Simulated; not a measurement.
All-electron atom: the mendelevium ion Md+ in [Rn] 5f11 6d2 7s1 (not the ground configuration). Method: scalar-relativistic Kohn-Sham, BLYP, spin-polarised, spherical densities, finite nucleus; open shells are filled with parallel spins first (spin-orbit coupling, left out, can overturn this in heavy ions); Fermi nuclear charge, rms radius 5.89 fm (estimated from 0.836 A^(1/3) + 0.57 fm); computed with a radial shooting solver on a logarithmic mesh with Libxc functionals.

Unscreened Slater integrals over Kohn-Sham orbitals (eV). They are taken over the spin-up orbitals.

\begin{tabular}{lr}
integral & value \\ \hline
F0(6d,6d) & 9.7430 \\
F2(6d,6d) & 5.0459 \\
F4(6d,6d) & 3.3081 \\
F0(6d,7s) & 8.4730 \\
G2(6d,7s) & 3.4239 \\
F0(6d,5f) & 12.397 \\
F2(6d,5f) & 3.5169 \\
F4(6d,5f) & 1.7513 \\
G1(6d,5f) & 1.6680 \\
G3(6d,5f) & 1.2910 \\
G5(6d,5f) & 0.98345 \\
F0(6d,6p) & 11.707 \\
F2(6d,6p) & 5.2526 \\
G1(6d,6p) & 5.5622 \\
G3(6d,6p) & 3.4567 \\
F0(7s,7s) & 7.7643 \\
F0(7s,5f) & 9.8421 \\
G3(7s,5f) & 0.49164 \\
F0(7s,6p) & 9.4607 \\
G1(7s,6p) & 1.0282 \\
F0(5f,5f) & 24.475 \\
F2(5f,5f) & 12.185 \\
F4(5f,5f) & 7.9827 \\
F6(5f,5f) & 5.8731 \\
F0(5f,6p) & 18.526 \\
F2(5f,6p) & 7.8781 \\
G2(5f,6p) & 4.7808 \\
G4(5f,6p) & 3.5807 \\
F0(6p,6p) & 16.100 \\
F2(6p,6p) & 8.7806 \\
\end{tabular}

Derived for the open shells (J is the average intra-shell exchange parameter used in DFT+U). 5f: F4/F2 = 0.655, F6/F2 = 0.482, J = (286 F2 + 195 F4 + 250 F6)/6435 = 1.012 eV. 6d: Racah B = F2/49 - 5 F4/441 = 0.06547 eV, C = 35 F4/441 = 0.2625 eV, C/B = 4.01, F4/F2 = 0.656, J = (F2 + F4)/14 = 0.5967 eV.

The calculation behind this took 0.35 s of wall time on one thread of Intel Xeon Platinum 8375C. The host was shared, so the time is rough.
